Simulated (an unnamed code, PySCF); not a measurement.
Breaking a bond: SMILES Cl[Si](Cl)(Cl)O[Si](Cl)(Cl)Cl (Cl₆OSi₂). The Si1–Cl9 bond (Si1 also carries Cl, Cl, O; Cl9 carries nothing else) is pulled apart rigidly from the PBE0/def2-TZVP optimised geometry. Each curve is given relative to its own lowest point near equilibrium.

```csv
R / Å,A,B,C
1.67,267.9,237.1,265.8
1.77,125.8,105.7,121.2
1.89,36.5,26.7,32.0
1.96,11.7,6.7,8.5
2.02,1.6,0.0,0.0
2.10,0.0,2.0,1.1
2.14,3.0,6.5,5.7
2.26,22.7,29.5,30.7
2.47,77.8,87.7,96.1
2.67,137.3,148.5,165.8
2.98,222.9,235.3,310.4
3.31,296.1,310.4,392.0
3.75,360.7,383.7,427.6
4.29,395.7,441.0,439.0
4.93,412.8,479.0,441.5
5.88,421.5,505.3,442.2
```

Energies in kJ/mol.

Problem. Which curve belongs to which method? The methods are restricted B3LYP/6-311+G**, spherical d (PySCF); unrestricted PBE/cc-pVDZ run with the unnamed code; the unnamed code with MP2 on UHF/cc-pVDZ, frozen core.

Solution. A is UKS-PBE; B is RKS-B3LYP/6-311+G**; C is UMP2.

The unrestricted determinant behind UKS-PBE is spin-contaminated at 3.75 to 5.88 Å (<S²> up to 0.8, against 0.00 for a pure singlet). The unrestricted determinant behind UMP2 is spin-contaminated at 2.98 to 5.88 Å (<S²> up to 1.0, against 0.00 for a pure singlet). The restricted form behind RKS-B3LYP/6-311+G** keeps the bonding electrons paired and can't separate into open-shell fragments.
